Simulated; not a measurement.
All-electron atom: Hs+ in [Rn] 5f14 6d5 7s2 (the NIST ground configuration).

Calculated with a radial shooting solver on a logarithmic mesh with Libxc functionals: Dirac Kohn-Sham, PBE, spin-unpolarised, spherical densities, finite nucleus; open shells fill j = l - 1/2 first; Fermi nuclear charge, rms radius 5.97 fm (estimated from 0.836 A^(1/3) + 0.57 fm).

Energy parts (Ry):
| part | energy |
|---|---|
| total | -85722.0740 |
| kinetic | 117690.3689 |
| electron-nucleus | -233007.7821 |
| Hartree | 30900.3004 |
| exchange-correlation | -1304.9612 |

Orbitals (lengths in bohr, moments of r in powers of bohr; r(max) is where P^2 peaks):
1s1/2: occ. 2; eigenvalue (Ry) -12750.68; r(max) 0.005810; small-component weight 1.88e-01
2s1/2: occ. 2; eigenvalue (Ry) -2545.334; r(max) 0.03715; small-component weight 4.59e-02
2p1/2: occ. 2; eigenvalue (Ry) -2475.598; r(max) 0.02481; small-component weight 4.64e-02
2p3/2: occ. 4; eigenvalue (Ry) -1826.464; r(max) 0.03611; small-component weight 3.59e-02
3s1/2: occ. 2; eigenvalue (Ry) -674.8679; r(max) 0.1064; small-component weight 1.61e-02
3p1/2: occ. 2; eigenvalue (Ry) -641.1517; r(max) 0.09709; small-component weight 1.61e-02
3p3/2: occ. 4; eigenvalue (Ry) -485.5413; r(max) 0.1191; small-component weight 1.30e-02
3d3/2: occ. 4; eigenvalue (Ry) -432.6344; r(max) 0.09031; small-component weight 1.29e-02
3d5/2: occ. 6; eigenvalue (Ry) -404.8317; r(max) 0.09579; small-component weight 1.22e-02
4s1/2: occ. 2; eigenvalue (Ry) -188.7108; r(max) 0.2356; small-component weight 6.19e-03
4p1/2: occ. 2; eigenvalue (Ry) -172.4341; r(max) 0.2300; small-component weight 6.11e-03
4p3/2: occ. 4; eigenvalue (Ry) -128.7715; r(max) 0.2706; small-component weight 4.91e-03
4d3/2: occ. 4; eigenvalue (Ry) -103.3360; r(max) 0.2566; small-component weight 4.69e-03
4d5/2: occ. 6; eigenvalue (Ry) -96.01446; r(max) 0.2673; small-component weight 4.43e-03
4f5/2: occ. 6; eigenvalue (Ry) -62.55740; r(max) 0.2199; small-component weight 4.08e-03
4f7/2: occ. 8; eigenvalue (Ry) -60.43783; r(max) 0.2244; small-component weight 3.97e-03
5s1/2: occ. 2; eigenvalue (Ry) -47.20610; r(max) 0.4722; small-component weight 2.28e-03
5p1/2: occ. 2; eigenvalue (Ry) -40.10419; r(max) 0.4779; small-component weight 2.17e-03
5p3/2: occ. 4; eigenvalue (Ry) -28.00985; r(max) 0.5557; small-component weight 1.69e-03
5d3/2: occ. 4; eigenvalue (Ry) -17.64784; r(max) 0.5785; small-component weight 1.46e-03
5d5/2: occ. 6; eigenvalue (Ry) -15.90220; r(max) 0.6013; small-component weight 1.36e-03
6s1/2: occ. 2; eigenvalue (Ry) -8.29288; r(max) 0.9562; small-component weight 6.23e-04
6p1/2: occ. 2; eigenvalue (Ry) -5.90562; r(max) 1.014; small-component weight 5.31e-04
5f5/2: occ. 6; eigenvalue (Ry) -3.96031; r(max) 0.6645; small-component weight 9.11e-04
6p3/2: occ. 4; eigenvalue (Ry) -3.66553; r(max) 1.217; small-component weight 3.55e-04
5f7/2: occ. 8; eigenvalue (Ry) -3.63049; r(max) 0.6781; small-component weight 8.72e-04
7s1/2: occ. 2; eigenvalue (Ry) -1.13386; r(max) 2.296; small-component weight 9.25e-05
6d3/2: occ. 4; eigenvalue (Ry) -1.10038; r(max) 1.528; small-component weight 1.78e-04
6d5/2: occ. 1; eigenvalue (Ry) -0.94687; r(max) 1.626; small-component weight 1.53e-04
7p1/2: occ. 0; eigenvalue (Ry) -0.68121; r(max) 2.723; small-component weight 5.93e-05
7p3/2: occ. 0; eigenvalue (Ry) -0.48298; r(max) 3.434; small-component weight 3.74e-05

The highest occupied level is 6d5/2 at -12.883 eV. The density falls to 0.001 e/bohr^3 at r = 4.31 bohr. The electron density at the nucleus is 2.46e+07 e/bohr^3. For comparison, the ionisation energy in NIST's Atomic Spectra Database is 18.2 eV (semi-empirical). In exact Kohn-Sham theory the highest level is minus the ionisation energy, but local and semilocal functionals leave it too shallow, through self-interaction and a potential that decays too fast; potentials with the right tail come closer.

Beside tabulated values, note that spin-unpolarised runs miss the spin-polarisation part of the exchange energy of open shells.

Time and hardware: the calculation behind this took 0.22 s of wall time on one thread (processor not recorded).
